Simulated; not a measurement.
Hf(C5H4SeMe)Cl3 (C₆H₇Cl₃HfSe). Charge 0, multiplicity 1. Geometry r2SCAN-D4/def2-SVP, basis def2-TZVP.

```tsv
atom	x (Å)	y (Å)	z (Å)
Hf1	1.095	1.271	-0.519
C2	-0.724	-0.423	-0.379
Se3	-0.259	-2.107	-1.114
C4	0.422	-2.949	0.503
C5	-1.233	0.665	-1.150
C6	-1.348	1.795	-0.293
C7	-0.901	1.417	0.997
C8	-0.508	0.049	0.951
H9	0.717	-3.966	0.209
H10	-0.367	-3.004	1.266
H11	1.303	-2.402	0.869
H12	-1.483	0.633	-2.211
H13	-1.692	2.787	-0.587
H14	-0.841	2.068	1.871
H15	-0.103	-0.526	1.782
Cl16	1.613	3.506	0.067
Cl17	1.534	1.189	-2.847
Cl18	2.775	-0.003	0.586
```

```json
{"run": "A", "HOMO (eV)": "-6.56", "LUMO (eV)": "-1.72"}
{"run": "B", "HOMO (eV)": "-5.72", "LUMO (eV)": "-2.76"}
{"run": "C", "HOMO (eV)": "-5.37", "LUMO (eV)": "-2.35"}
{"run": "D", "HOMO (eV)": "-5.55", "LUMO (eV)": "-2.50"}
```

In the def2 sets Hf takes a core potential; there is no spin–orbit coupling. Single mean-field runs in def2-TZVP are fitted with def2-universal-jkfit.

**Question.** The runs used BLYP, LDA (SPW92), PBE, PBE0. Estimate which is which.

**Answer.** A PBE0 (25 % exact exchange); B LDA (SPW92) (0 % exact exchange); C BLYP (0 % exact exchange); D PBE (0 % exact exchange). Exact exchange lowers occupied and raises empty levels; among semilocal functionals meta-GGAs tend to open the gap a little, and such runs are hard to tell apart. The gap grows from 2.96 eV (LDA (SPW92)) to 4.85 eV (PBE0).

Timing: 4 timed runs behind this (inputs of 18 atoms) took 4.9 to 9 s of wall time each, on one NVIDIA H100 GPU, with 2 threads of AMD EPYC 7R13. Launch command: `dft run in.yaml --threads 2 --pin off --events-out ev --progress --plain --max-ram 32768MiB --backend cuda --devices 0, --max-vram 18GiB`. The hosts and some GPUs were shared with other jobs. The program was a development build.
